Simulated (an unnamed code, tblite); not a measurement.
Series AlH2X: gap (eV) at several levels, gas phase, relaxed structures; the unnamed code, xTB through tblite. The structures are stationary points that may keep the symmetry of their start.

```
                species    state             geometry  GFN1-xTB  PBE-D4/def2-SVP  PBE-D4/def2-TZVP  r2SCAN-D4/def2-TZVP  PBE0-D4/def2-SVP  PBE0-D4/def2-TZVP
        AlH2Et (C2H7Al)  singlet    PBE0-D4/def2-TZVP      5.47             4.16              4.16                 4.75              6.20               6.17
AlH2(CH2SiH3) (CH7AlSi)  singlet  r2SCAN-D4/def2-TZVP      5.49             4.62              4.62                 5.23              6.64               6.61
    AlH2(OEt) (C2H7AlO)  singlet      PBE-D4/def2-SVP      5.47             4.46              4.45                 5.12              6.68               6.63
   AlH2(NMe2) (C2H8AlN)  singlet     PBE0-D4/def2-SVP      4.03             3.81              3.74                 4.26              5.75               5.67
     AlH2(nPr) (C3H9Al)  singlet   r2SCAN-D4/def2-SVP      5.48             4.20              4.19                 4.78              6.23               6.19
   AlH2(OiPr) (C3H9AlO)  singlet   r2SCAN-D4/def2-SVP      5.90             4.65              4.64                 5.29              6.86               6.82
```

(1) Estimate the rows for AlH2(SMe) (CH5AlS) (singlet, r2SCAN-D4/def2-TZVP geometry); AlH2(vinyl) (C2H5Al) (singlet, PBE0-D4/def2-TZVP geometry); AlH2(iPr) (C3H9Al) (singlet, r2SCAN-D4/def2-SVP geometry).

(1) 
```csv
species,state,geometry,GFN1-xTB,PBE-D4/def2-SVP,PBE-D4/def2-TZVP,r2SCAN-D4/def2-TZVP,PBE0-D4/def2-SVP,PBE0-D4/def2-TZVP
AlH2(SMe) (CH5AlS),singlet,r2SCAN-D4/def2-TZVP,5.34,4.10,4.09,4.64,5.96,5.95
AlH2(vinyl) (C2H5Al),singlet,PBE0-D4/def2-TZVP,4.40,4.32,4.31,4.85,6.46,6.44
AlH2(iPr) (C3H9Al),singlet,r2SCAN-D4/def2-SVP,5.18,3.84,3.84,4.41,5.84,5.81
```

Over the 9 species that have every level, the mean is 5.20 at GFN1-xTB, 4.24 at PBE-D4/def2-SVP, 4.23 at PBE-D4/def2-TZVP, 4.82 at r2SCAN-D4/def2-TZVP, 6.29 at PBE0-D4/def2-SVP, 6.25 at PBE0-D4/def2-TZVP. Orbital gaps grow with the share of exact exchange and aren't one observable across functionals.

Time and hardware: 134 timed runs behind this (inputs of 8 to 14 atoms), on 1 to 4 threads of various AMD EPYC, Arm Neoverse and Intel Xeon processors. Among them: PBE-D4/def2-TZVP single point in the unnamed code (22 runs, 8 to 14 atoms), 0.75 to 6.5 s each on 2 to 4 threads; r2SCAN-D4/def2-SVP relaxation in the unnamed code (3 runs, 13 to 14 atoms), 7 to 43 s each on 2 to 4 threads; PBE0-D4/def2-SVP relaxation in the unnamed code (12 atoms), 21 s on 4 threads. The hosts were shared, and the unnamed code was a development build.
